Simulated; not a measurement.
Problem. The neptunium ion Np+, 92 electrons, occupied as [Rn] 5f4 6d1 7s1 (the NIST ground configuration). All-electron calculation, scalar-relativistic Kohn-Sham, B86b exchange with PBE correlation, spin-polarised, spherical densities, finite nucleus; open shells are filled with parallel spins first (spin-orbit coupling, left out, can overturn this in heavy ions); Fermi nuclear charge, rms radius 5.7436 fm. Program: a radial shooting solver on a logarithmic mesh with Libxc functionals. Some entries of the table are withheld. Estimate them.

orbital,occ.,eigenvalue (eV),<1/r> (bohr^-1),<r> (bohr)
1s up,1,-119039.3,125.0,0.01344
1s down,1,-119039.3,125.0,0.01344
2s up,1,-22358.18,29.47,0.05640
2s down,1,-22358.15,29.47,0.05640
2p up,3,-18519.61,24.49,0.05269
2p down,3,-18519.59,24.49,0.05269
3s up,1,-5671.266,10.86,0.1455
3s down,1,-5670.883,10.86,0.1455
3p up,3,-4607.868,9.458,0.1500
3p down,3,-4607.468,9.459,0.1500
3d up,5,-3697.200,8.764,0.1365
3d down,5,-3696.884,8.765,0.1365
4s up,1,-1460.026,4.743,0.3147
4s down,1,-1459.766,4.742,0.3148
4p up,3,-1112.563,4.163,0.3394
4p down,3,-1112.347,4.163,0.3394
4d up,5,-767.0675,3.761,0.3520
4d down,5,-766.8305,3.761,0.3520
4f up,7,-402.8968,3.418,0.3474
4f down,7,-402.5210,3.418,0.3473
5s up,1,-331.9005,2.143,0.6536
5s down,1,-330.6112,2.148,0.6525
5p up,3,-224.0806,1.847,0.7362
5p down,3,-222.3610,1.852,0.7345
5d up,5,-111.5720,1.534,0.8626
5d down,5,-109.3958,1.540,0.8601
6s up,1,-56.9059,0.9187,1.436
6s down,1,-54.4161,0.9150,1.440
6p up,3,-30.9550,0.7281,1.774
6p down,3,-28.7351,0.7234,1.783
5f up,4,-11.3064,0.9650,1.390
7s up,1,-9.9877,(1),3.639
5f down,0,-8.8455,0.9596,1.407
6d up,1,(2),0.4438,2.867
7s down,0,-8.2284,(3),3.686
6d down,0,(4),0.4366,2.917
7p up,0,-5.7112,0.2553,4.869

Solution. 
(1) 7s up <1/r> (bohr^-1): 0.3442
(2) 6d up eigenvalue (eV): -8.5393
(3) 7s down <1/r> (bohr^-1): 0.3397
(4) 6d down eigenvalue (eV): -6.6778

Time and hardware: the run behind this took 0.5 s on one thread (processor not recorded).
